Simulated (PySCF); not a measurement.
# ²⁹Si chemical shifts

Computational details: PBE0/pcSseg-1 with gauge-including orbitals, structure optimised with GFN2-xTB, in PySCF 2.14 (single conformer, relativity neglected, isolated molecule, averaged over atoms made equivalent by symmetry, fast rotation or ring inversion).

Shieldings were converted by a linear fit to measured shifts: ²⁹Si (scatter 8.9 ppm rms, 25.8 ppm with the 6 outliers that the fit left out vs TMS, solution or neat liquid). Occasional misses reach two or three times the rms, and more in compound classes unlike the fitted ones.

**Question.** Give the ²⁹Si shifts of `C=C(C)/C=C(\CCF)[SiH2]O`, `CC(C)[P@](=O)(CO)C[SiH3]`, `C/C(=C(\[SiH3])C(=O)F)C(C)C`, `C[C@@H]1C[C@]12COC[C@@H](F)[SiH2]2`, `[SiH3][C@@]1(c2ccccn2)C[SiH2]1`.

**Answer.** 
```
                                                               compound                                             environment  δ (ppm)
                                                C=C(C)/C=C(\CCF)[SiH2]O                             silicon bonded to C, O, 2 H    -32.1
                                               CC(C)[P@](=O)(CO)C[SiH3]                                silicon bonded to C, 3 H    -74.3
                                            C/C(=C(\[SiH3])C(=O)F)C(C)C                                silicon bonded to C, 3 H    -73.4
                                     C[C@@H]1C[C@]12COC[C@@H](F)[SiH2]2        silicon bonded to 2 C, 2 H, in a 6-membered ring    -35.8
[SiH3:1][C@@:2]1([c:3]2[cH:4][cH:5][cH:6][cH:7][n:8]2)[CH2:9][SiH2:10]1                           Si1: silicon bonded to C, 3 H    -67.8
[SiH3:1][C@@:2]1([c:3]2[cH:4][cH:5][cH:6][cH:7][n:8]2)[CH2:9][SiH2:10]1  Si10: silicon bonded to 2 C, 2 H, in a 3-membered ring   -109.3
```

Cost: 5 timed runs behind this (PBE0/pcSseg-1 NMR shielding; inputs of 21 to 24 atoms) took 58 s to 3.5 min of wall time each (median 2.8 min), on one thread of various AMD EPYC, Arm Neoverse and Intel Xeon processors (where recorded). Some hosts were shared with other jobs.
